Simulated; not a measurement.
All-electron atom: U XXXVIII in [Kr] 4d10 4f9.

All-electron calculation, Dirac Kohn-Sham, BLYP, spin-unpolarised, spherical densities, point nucleus; open shells fill j = l - 1/2 first. Program: a radial shooting solver on a logarithmic mesh with Libxc functionals.

Energy parts (hartree):
| part | energy |
|---|---|
| total | -27344.8346 |
| kinetic | 33701.1999 |
| electron-nucleus | -67947.7368 |
| Hartree | 7328.2271 |
| exchange-correlation | -426.5248 |

Orbitals (lengths in bohr, moments of r in powers of bohr; <r^-3> diverges for s and p1/2):
1s1/2: occ. 2; eigenvalue (hartree) -4306.909; <r^4> 1.953e-07; <r> 0.01363; small-component weight 1.28e-01
2s1/2: occ. 2; eigenvalue (hartree) -844.2134; <r^4> 0.00002649; <r> 0.05647; small-component weight 3.01e-02
2p1/2: occ. 2; eigenvalue (hartree) -815.7201; <r^4> 0.00001517; <r> 0.04574; small-component weight 3.02e-02
2p3/2: occ. 4; eigenvalue (hartree) -674.8351; <r^4> 0.00002865; <r^-3> 35360; <r> 0.05597; small-component weight 2.55e-02
3s1/2: occ. 2; eigenvalue (hartree) -248.9147; <r^4> 0.0009313; <r> 0.1467; small-component weight 1.04e-02
3p1/2: occ. 2; eigenvalue (hartree) -236.0621; <r^4> 0.0007896; <r> 0.1378; small-component weight 1.03e-02
3p3/2: occ. 4; eigenvalue (hartree) -203.3883; <r^4> 0.001248; <r^-3> 8840; <r> 0.1560; small-component weight 8.97e-03
3d3/2: occ. 4; eigenvalue (hartree) -183.2122; <r^4> 0.0007866; <r^-3> 1573; <r> 0.1345; small-component weight 8.85e-03
3d5/2: occ. 6; eigenvalue (hartree) -176.5717; <r^4> 0.0008964; <r^-3> 1211; <r> 0.1398; small-component weight 8.51e-03
4s1/2: occ. 2; eigenvalue (hartree) -96.35122; <r^4> 0.01697; <r> 0.3115; small-component weight 3.99e-03
4p1/2: occ. 2; eigenvalue (hartree) -90.55874; <r^4> 0.01696; <r> 0.3087; small-component weight 3.90e-03
4p3/2: occ. 4; eigenvalue (hartree) -81.36442; <r^4> 0.02474; <r^-3> 2546; <r> 0.3407; small-component weight 3.41e-03
4d3/2: occ. 4; eigenvalue (hartree) -72.21683; <r^4> 0.02412; <r^-3> 435.7; <r> 0.3327; small-component weight 3.23e-03
4d5/2: occ. 6; eigenvalue (hartree) -70.44759; <r^4> 0.02663; <r^-3> 328.8; <r> 0.3417; small-component weight 3.11e-03
4f5/2: occ. 6; eigenvalue (hartree) -58.72114; <r^4> 0.02225; <r^-3> 85.65; <r> 0.3188; small-component weight 2.81e-03
4f7/2: occ. 3; eigenvalue (hartree) -58.21994; <r^4> 0.02322; <r^-3> 80.56; <r> 0.3229; small-component weight 2.77e-03
5s1/2: occ. 0; eigenvalue (hartree) -49.63322; <r^4> 0.1869; <r> 0.5774; small-component weight 1.76e-03
5p1/2: occ. 0; eigenvalue (hartree) -47.04392; <r^4> 0.2008; <r> 0.5855; small-component weight 1.70e-03
5p3/2: occ. 0; eigenvalue (hartree) -43.78351; <r^4> 0.2691; <r^-3> 928.0; <r> 0.6312; small-component weight 1.55e-03

The highest occupied level is 4f7/2 at -1584.2 eV. Summed over all electrons, <r^2> = 3.787 bohr^2, which gives a Langevin (diamagnetic) susceptibility term of -3 x 10^-6 cm^3/mol.

Time and hardware: the run behind this took 0.12 s on one thread (processor not recorded).
